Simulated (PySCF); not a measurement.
## Field gradients at the hydrogen positions

Compound: C₇H₁₀Cl₂Si.
Structure used (GFN2-xTB), in Å, numbered top down from 1:
```
atom  x, y, z in Å
C1     3.6181   -0.9519   -0.1173
C2     2.2707   -0.4316   -0.0864
C3     1.1409   -0.0151   -0.0588
C4    -0.1547    0.5436   -0.0469
Si5   -0.2013    2.4208   -0.3422
C6    -1.2253   -0.2490    0.1455
C7    -1.1386   -1.7300    0.3516
C8    -2.5994    0.3187    0.1398
Cl9   -3.5055   -0.1253    1.6129
Cl10  -3.5129   -0.2733   -1.2871
H11    4.0750   -0.8554    0.8679
H12    3.6108   -2.0046   -0.4005
H13    4.2172   -0.3948   -0.8377
H14    1.1744    2.8726   -0.5341
H15   -0.7894    3.0822    0.8265
H16   -0.9975    2.7029   -1.5395
H17   -0.1317   -2.0844    0.1504
H18   -1.8406   -2.2401   -0.3067
H19   -1.4024   -1.9819    1.3788
H20   -2.6129    1.4073    0.0810
```

Level: PBE0/pcSseg-1 (PySCF, non-relativistic); Q(2H) = 0.00286 b; rigid geometry, the same for H and D, with no vibrational averaging.

Question: Rank these positions by the coupling χzz of a deuteron there, largest first.
A. H14 (Si–H hydrogen)
B. H17 (methyl hydrogen)
C. H20 (methine hydrogen)

Answer: B (209 kHz), C (196 kHz), A (110 kHz).

Tabulate Vzz, the asymmetry η and χzz = 234.96 MHz × Q × Vzz for every hydrogen position.

```tsv
atom	bonded to	bond length (Å)	Vzz (au)	η	χzz (kHz)
H11	C1	1.090	0.3076	0.02	207
H12	C1	1.090	0.3074	0.02	207
H13	C1	1.090	0.3076	0.02	207
H14	Si5	1.461	0.1635	0.01	110
H15	Si5	1.466	0.1603	0.02	108
H16	Si5	1.465	0.1605	0.02	108
H17	C7	1.086	0.3105	0.04	209
H18	C7	1.089	0.3071	0.04	206
H19	C7	1.090	0.3083	0.03	207
H20	C8	1.090	0.2911	0.02	196
```

Average by the element that carries the hydrogen.

on C: 205 kHz over 7 positions, mean bond length 1.089 Å; on Si: 108 kHz over 3 positions, mean bond length 1.464 Å.

Give the 2H NMR doublet splittings at H19 for a magnetic field along the z, y and x axes of the gradient: 3χ/2, 3χ(1 + η)/4, 3χ(1 − η)/4.

With |χ| = 207.2 kHz and η = 0.031: 311, 160 and 151 kHz, to first order and without motion.

The structure is a single GFN2-xTB conformer in the gas phase; no vibrational or solvent corrections. GFN2-xTB bond lengths can be off by several hundredths of an ångström, more for odd bonds, and the gradients follow them. The small basis limits the accuracy of the gradients.

The run behind these numbers computed NMR shieldings as well. The run took 2.2 min wall (grids of density and orbitals included) on Arm Neoverse N1, one thread, no GPU, shared host, and the process peaked at 1.1 GiB of memory.
